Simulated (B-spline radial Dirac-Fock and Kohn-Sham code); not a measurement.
Compton profile of No⁶¹⁺

System: the No⁶¹⁺ ion, [Kr] 4d5.

The run's input, task.json:

```json
{"items": [{
  "Z": 102,
  "q": 61,
  "cfg": [[1, 0, 2], [2, 0, 2], [2, 1, 6], [3, 0, 2], [3, 1, 6], [3, 2, 10], [4, 0, 2], [4, 1, 6], [4, 2, 5]],
  "A": 259,
  "rrms": 5.8989,
  "do": ["scatter"],
  "s": [0.0, 0.05, 0.1, 0.15, 0.2, 0.25, 0.3, 0.35, 0.4, 0.45, 0.5, 0.6, 0.7, 0.8, 0.9, 1.0, 1.1, 1.2, 1.4, 1.6, 1.8, 2.0, 2.5, 3.0, 3.5, 4.0, 5.0, 6.0],
  "pz": [0, 0.1, 0.2, 0.3, 0.4, 0.5, 0.6, 0.8, 1.0, 1.2, 1.4, 1.6, 1.8, 2.0, 2.5, 3.0, 4.0, 5.0, 7.0, 10.0, 15.0, 20.0, 30.0, 40.0, 60.0, 100.0],
  "hv_scatter": [1000, 2000, 8047.8, 20000, 30000, 50000, 100000, 1000000]
}]}
```

Command: `python xray_run.py task.json out`

Level of theory: the impulse approximation on configuration-average Dirac-Fock orbitals; a radial atomic solver. pz is in atomic units of momentum; subshell profiles are per electron, for a selection of subshells; open shells are spread over both j values by their weights.

```tsv
pz	J total	J 2p3/2	J 3d5/2	J 4p3/2	J 4d5/2
0	1.363	0.0135	0.0217	0.0590	0.0438
0.6	1.360	0.0135	0.0217	0.0590	0.0438
0.8	1.357	0.0135	0.0217	0.0590	0.0438
1	1.354	0.0135	0.0217	0.0590	0.0438
1.2	1.350	0.0135	0.0217	0.0589	0.0438
1.4	1.346	0.0135	0.0217	0.0589	0.0438
1.6	1.341	0.0135	0.0217	0.0588	0.0438
1.8	1.335	0.0135	0.0217	0.0586	0.0438
2	1.328	0.0135	0.0217	0.0585	0.0438
2.5	1.308	0.0135	0.0217	0.0577	0.0438
3	1.284	0.0135	0.0217	0.0565	0.0437
4	1.221	0.0135	0.0217	0.0522	0.0433
5	1.142	0.0135	0.0217	0.0456	0.0422
7	0.9581	0.0134	0.0216	0.0285	0.0366
10	0.7019	0.0133	0.0209	0.0102	0.0216
15	0.4492	0.0126	0.0175	0.00608	0.00483
20	0.3030	0.0114	0.0123	0.00392	0.00278
30	0.1405	0.00798	0.00424	0.000571	0.00180
40	0.07226	0.00477	0.00122	0.000453	0.000602
60	0.02497	0.00140	0.000112	0.000201	5.67e-05
100	0.006317	0.000135	2.59e-06	1.89e-05	1.26e-06
```

J(0) = 1.363. The 4p3/2 subshell gives the largest part, 17 %.

Mean momentum ⟨p⟩ by subshell (a.u.): 1s1/2 138, 2s1/2 49.0, 2p1/2 62.9, 2p3/2 46.8, 3s1/2 24.1, 3p1/2 28.5, 3p3/2 23.8, 3d3/2 28.4, 3d5/2 27.1, 4s1/2 14.4, 4p1/2 16.1, 4p3/2 14.4, 4d3/2 16.3, 4d5/2 15.8.

Values without a named source are computed, but for edge energies of neutral atoms, which are taken from tables.
